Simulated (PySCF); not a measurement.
HCl4Si2, charge +1, singlet, at a GFN2-xTB geometry (a state made from the parent by changing its charge); CASSCF(8,9)/STO-3G in PySCF.

Here is a job for PySCF.
```python
from pyscf import gto, scf, mcscf
import numpy

mol = gto.M(
    atom='''
Cl    1.88143990   -2.02007277   -0.39352026
Si    1.05641258   -0.25016683   -0.20056535
Cl    2.30046162    1.22281118    0.15883577
Si   -1.34139074   -0.00876887   -0.35851142
Cl   -2.11916911   -0.88681829    1.24606770
Cl   -1.72982048    1.93848480   -0.45675251
H    -1.66980816   -0.69978417   -1.60164724
''',
    basis='sto-3g',
    charge=1,
    verbose=4,
)

mf = scf.RHF(mol)
mf.kernel()
mc = mcscf.CASSCF(mf, 9, 8)
mc.fix_spin_(ss=0.0)
mc.kernel()
occ = numpy.linalg.eigvalsh(mc.fcisolver.make_rdm1(mc.ci, mc.ncas, mc.nelecas))[::-1]
ss = mc.fcisolver.spin_square(mc.ci, mc.ncas, mc.nelecas)[0]
print('natural occupations', occ.round(4), ' <S^2>', round(ss, 4))
```

**Question.** Predict the main parts of the log of this PySCF run.

**Answer.** 
```
PySCF version 2.14.0

[INPUT] verbose = 4
[INPUT] num. atoms = 7
[INPUT] num. electrons = 96
[INPUT] charge = 1
[INPUT] spin (= nelec alpha-beta = 2S) = 0
[INPUT] symmetry False subgroup None
[INPUT] Mole.unit = angstrom
[INPUT] Symbol           X                Y                Z      unit          X                Y                Z       unit  Magmom
[...]
nuclear repulsion = 674.847592658953
number of shells = 31
number of NR pGTOs = 165
number of NR cGTOs = 55
basis = sto-3g
ecp = {}

******** <class 'pyscf.scf.hf.RHF'> ********
method = RHF
initial guess = minao
damping factor = 0
level_shift factor = 0
DIIS = <class 'pyscf.scf.diis.CDIIS'>
diis_start_cycle = 1
diis_space = 8
diis_damp = 0
SCF conv_tol = 1e-09
SCF conv_tol_grad = None
SCF max_cycles = 50
direct_scf = True
direct_scf_tol = 1e-13
Set gradient conv threshold to 3.16228e-05
Initial guess from minao.
init E= -2389.60098839664
[...]
cycle= 1 E= -2389.88233318849  delta_E= -0.281  |g|= 0.562  |ddm|= 3.32
[...]
cycle= 2 E= -2390.04261331175  delta_E= -0.16  |g|= 0.196  |ddm|= 1.72
[...]
cycle= 3 E= -2390.06000338022  delta_E= -0.0174  |g|= 0.0274  |ddm|= 0.406
[...]
cycle= 4 E= -2390.06073048931  delta_E= -0.000727  |g|= 0.0055  |ddm|= 0.111
[...]
cycle= 5 E= -2390.06076435246  delta_E= -3.39e-05  |g|= 0.00166  |ddm|= 0.0228
[...]
cycle= 6 E= -2390.06076769939  delta_E= -3.35e-06  |g|= 0.000429  |ddm|= 0.00735
[...]
cycle= 7 E= -2390.06076793044  delta_E= -2.31e-07  |g|= 7.83e-05  |ddm|= 0.00199
[...]
cycle= 8 E= -2390.06076793859  delta_E= -8.16e-09  |g|= 1.32e-05  |ddm|= 0.000389
[...]
cycle= 9 E= -2390.06076793877  delta_E= -1.81e-10  |g|= 2.07e-06  |ddm|= 6.13e-05
[...]
Extra cycle  E= -2390.06076793879  delta_E= -1.73e-11  |g|= 8.83e-07  |ddm|= 7.24e-06
converged SCF energy = -2390.06076793879

******** <class 'pyscf.mcscf.mc1step.CASSCF'> ********
CAS (4e+4e, 9o), ncore = 44, nvir = 2
max_cycle_macro = 50
max_cycle_micro = 4
conv_tol = 1e-07
conv_tol_grad = None
orbital rotation max_stepsize = 0.02
orbital rotation threshold for CI restart = 0.01
augmented hessian ah_max_cycle = 30
augmented hessian ah_conv_tol = 1e-12
augmented hessian ah_linear dependence = 1e-14
augmented hessian ah_level shift = 1e-08
augmented hessian ah_start_tol = 2.5
augmented hessian ah_start_cycle = 3
augmented hessian ah_grad_trust_region = 3
kf_trust_region = 3
kf_interval = 4
ci_response_space = 4
ci_grad_trust_region = 3
with_dep4 0
natorb = False
canonicalization = True
sorting_mo_energy = False
[...]
CASCI E = -2390.06529385501  S^2 = 0.0000000
[...]
macro iter  40 (  7 JK    2 micro), CASSCF E = -2390.09665060834  dE = -4.90482038e-04  S^2 = 0.0000000
               |grad[o]|=0.00468  |grad[c]|=0.0245  |ddm|=0.00159  |maxRot[o]|=0.0698
macro iter  41 (  7 JK    2 micro), CASSCF E = -2390.09732703112  dE = -6.76422775e-04  S^2 = 0.0000000
               |grad[o]|=0.00716  |grad[c]|=0.0217  |ddm|=0.00256  |maxRot[o]|=0.0698
macro iter  42 (  7 JK    2 micro), CASSCF E = -2390.09826288594  dE = -9.35854823e-04  S^2 = 0.0000000
               |grad[o]|=0.0111  |grad[c]|=0.0174  |ddm|=0.00445  |maxRot[o]|=0.0699
macro iter  43 (  7 JK    2 micro), CASSCF E = -2390.09955410953  dE = -1.29122359e-03  S^2 = 0.0000000
               |grad[o]|=0.0172  |grad[c]|=0.0124  |ddm|=0.00837  |maxRot[o]|=0.0699
macro iter  44 ( 21 JK    4 micro), CASSCF E = -2390.09961395549  dE = -5.98459555e-05  S^2 = 0.0000000
               |grad[o]|=0.0265  |grad[c]|=0.0297  |ddm|=0.0212  |maxRot[o]|=0.0205
macro iter  45 ( 21 JK    4 micro), CASSCF E = -2390.09966064280  dE = -4.66873094e-05  S^2 = 0.0000000
               |grad[o]|=0.0202  |grad[c]|=0.0306  |ddm|=0.019  |maxRot[o]|=0.0118
macro iter  46 ( 21 JK    4 micro), CASSCF E = -2390.09969629349  dE = -3.56506921e-05  S^2 = 0.0000000
               |grad[o]|=0.0158  |grad[c]|=0.0309  |ddm|=0.0161  |maxRot[o]|=0.00758
macro iter  47 (  7 JK    2 micro), CASSCF E = -2390.10157401332  dE = -1.87771983e-03  S^2 = 0.0000000
               |grad[o]|=0.0129  |grad[c]|=0.00866  |ddm|=0.0134  |maxRot[o]|=0.0699
macro iter  48 ( 21 JK    4 micro), CASSCF E = -2390.10189194398  dE = -3.17930657e-04  S^2 = 0.0000000
               |grad[o]|=0.0242  |grad[c]|=0.0267  |ddm|=0.0321  |maxRot[o]|=0.0394
macro iter  49 ( 21 JK    4 micro), CASSCF E = -2390.10217130764  dE = -2.79363663e-04  S^2 = 0.0000000
               |grad[o]|=0.0172  |grad[c]|=0.0258  |ddm|=0.0273  |maxRot[o]|=0.0405
macro iter  50 ( 21 JK    4 micro), CASSCF E = -2390.10259927227  dE = -4.27964625e-04  S^2 = 0.0000000
               |grad[o]|=0.0142  |grad[c]|=0.0239  |ddm|=0.024  |maxRot[o]|=0.028
1-step CASSCF not converged,  50 macro (759 JK 162 micro) steps
CASSCF canonicalization
Density matrix diagonal elements [1.97895234 1.98952092 1.98251454 1.97309307 0.01863813 0.02143227
 0.01382319 0.0116186  0.01040694]
CASSCF energy = -2390.10259927227
CASCI E = -2390.10259927227  E(CI) = -13.8539420881643  S^2 = 0.0000000
natural occupations [1.9924 1.9829 1.9792 1.972  0.0262 0.0179 0.0152 0.012  0.0022]  <S^2> 0.0
```

Convergence was not reached.
